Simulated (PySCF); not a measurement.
Point-charge models of `C=C/C=C/S(C)(=O)=O` against its computed dipole.

Coordinates (GFN2-xTB, Å) and charges (e) from the PBE0/pcSseg-1 density (PySCF):

```json
{"atom": "C1", "x": "3.280", "y": "-0.409", "z": "0.464", "Mulliken": "-0.1157", "IAO": "-0.2787", "Hirshfeld": "-0.0678", "ESP-fitted": "-0.4098"}
{"atom": "C2", "x": "2.062", "y": "-0.228", "z": "0.963", "Mulliken": "-0.1711", "IAO": "-0.1406", "Hirshfeld": "-0.0384", "ESP-fitted": "-0.1256"}
{"atom": "C3", "x": "0.935", "y": "0.178", "z": "0.154", "Mulliken": "-0.0380", "IAO": "-0.1002", "Hirshfeld": "-0.0210", "ESP-fitted": "+0.0798"}
{"atom": "C4", "x": "-0.296", "y": "0.384", "z": "0.603", "Mulliken": "-0.3478", "IAO": "-0.4141", "Hirshfeld": "-0.0764", "ESP-fitted": "-0.4872"}
{"atom": "S5", "x": "-1.571", "y": "0.891", "z": "-0.540", "Mulliken": "+0.9770", "IAO": "+2.0117", "Hirshfeld": "+0.5139", "ESP-fitted": "+1.1494"}
{"atom": "C6", "x": "-2.618", "y": "-0.590", "z": "-0.672", "Mulliken": "-0.3621", "IAO": "-0.6345", "Hirshfeld": "-0.1237", "ESP-fitted": "-0.7044"}
{"atom": "O7", "x": "-0.975", "y": "1.140", "z": "-1.824", "Mulliken": "-0.5367", "IAO": "-0.9003", "Hirshfeld": "-0.3164", "ESP-fitted": "-0.5491"}
{"atom": "O8", "x": "-2.348", "y": "1.939", "z": "0.065", "Mulliken": "-0.5317", "IAO": "-0.8943", "Hirshfeld": "-0.3302", "ESP-fitted": "-0.5444"}
{"atom": "H9", "x": "3.487", "y": "-0.258", "z": "-0.583", "Mulliken": "+0.1279", "IAO": "+0.1573", "Hirshfeld": "+0.0569", "ESP-fitted": "+0.1993"}
{"atom": "H10", "x": "4.110", "y": "-0.710", "z": "1.079", "Mulliken": "+0.1298", "IAO": "+0.1637", "Hirshfeld": "+0.0580", "ESP-fitted": "+0.1961"}
{"atom": "H11", "x": "1.868", "y": "-0.380", "z": "2.017", "Mulliken": "+0.1099", "IAO": "+0.1523", "Hirshfeld": "+0.0534", "ESP-fitted": "+0.1600"}
{"atom": "H12", "x": "1.110", "y": "0.329", "z": "-0.904", "Mulliken": "+0.1468", "IAO": "+0.1744", "Hirshfeld": "+0.0510", "ESP-fitted": "+0.1418"}
{"atom": "H13", "x": "-0.611", "y": "0.301", "z": "1.627", "Mulliken": "+0.1392", "IAO": "+0.1710", "Hirshfeld": "+0.0578", "ESP-fitted": "+0.2257"}
{"atom": "H14", "x": "-3.032", "y": "-0.802", "z": "0.305", "Mulliken": "+0.1502", "IAO": "+0.1729", "Hirshfeld": "+0.0588", "ESP-fitted": "+0.2159"}
{"atom": "H15", "x": "-3.409", "y": "-0.375", "z": "-1.379", "Mulliken": "+0.1708", "IAO": "+0.1847", "Hirshfeld": "+0.0682", "ESP-fitted": "+0.2446"}
{"atom": "H16", "x": "-1.999", "y": "-1.402", "z": "-1.029", "Mulliken": "+0.1515", "IAO": "+0.1746", "Hirshfeld": "+0.0562", "ESP-fitted": "+0.2079"}
```

Task: Form Σ q r in debye for every column and set it beside the full dipole.

Result: The full density gives (1.84, -4.34, 1.90) D, 5.08 D in size; dipole vectors point from the negative to the positive end.

```tsv
scheme	μx	μy	μz	size (D)	share of the full size (%)	angle to the full dipole (°)
Mulliken	2.12	-5.22	1.26	5.77	114	9
IAO	1.90	-5.68	2.53	6.50	128	4
Hirshfeld	1.62	-3.17	1.42	3.83	75	4
ESP-fitted	1.84	-4.38	1.91	5.12	101	0
```

Task: Which set comes closest?

Result: Length of the difference vector: ESP-fitted 0.04 D, Mulliken 1.13 D, Hirshfeld 1.28 D, IAO 1.48 D. Closest: ESP-fitted. The schemes that divide the density aren't constrained to reproduce the dipole.

Task: What is left for the Hirshfeld atoms' own dipoles?

Result: The Hirshfeld atoms' densities add up to the full density, so μ = Σ q r + Σ (atomic dipoles). The atomic dipoles sum to (1.84, -4.34, 1.90) − (1.62, -3.17, 1.42) = (0.22, -1.17, 0.48) D, 1.28 D in size.

Task: With the origin at the mean of the coordinates, (0.000, 0.001, 0.022) Å, which are the largest single terms, by size, of the Mulliken dipole along the direction of the full one?

Result: S5 -7.22, O8 +6.35, O7 +5.20, H10 +1.55, C6 +1.22 D; all 16 atoms together +5.69 D. The single terms depend on the origin, their sum doesn't.

Task: Give the size of the full dipole in other units.

Result: 5.08 D = 1.999 au = 1.058 e·Å = 16.95 × 10⁻³⁰ C·m.

The structure is a single GFN2-xTB conformer in the gas phase; no vibrational or solvent corrections.

Shape of the structure used: `[CH2:1]=[CH:2]/[CH:3]=[CH:4]/[S:5]([CH3:6])(=[O:7])=[O:8]`: C1–C2–C3–C4 -179°, C3–C4–S5–C6 109°.

The PBE0/pcSseg-1 NMR shielding run behind this (16 atoms in its input) took 27 s of wall time on one thread (processor not recorded).
